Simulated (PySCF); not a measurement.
Finite-field polarisability of Zn²⁺ (zinc, charge +2)

[Ar] 3d10, closed-shell 1S. Calculation: PySCF 2.14, in def2-QZVPPD (11s6p5d4f2g, 100 functions); no relativity, point nucleus. Frozen: [Ar]. Energy changes in a uniform field (μhartree):

```csv
axis,F (au),HF,MP2,CCSD,CCSD(T)
x,0.0095,-99.974,-117.316,-110.785,-113.448
x,0.019,-400.022,-469.479,-443.325,-453.999
```

(1) Derive α along x at CCSD(T) from the two fields.

(2) And the mean polarisability at each level?

## Answers

(1) With ΔE = −αF²/2 − γF⁴/24, α = −(16 ΔE(F) − ΔE(2F))/(6F²) = 2.514 bohr³.

(2) HF 2.215, MP2 2.599, CCSD 2.455, CCSD(T) 2.514 bohr³.
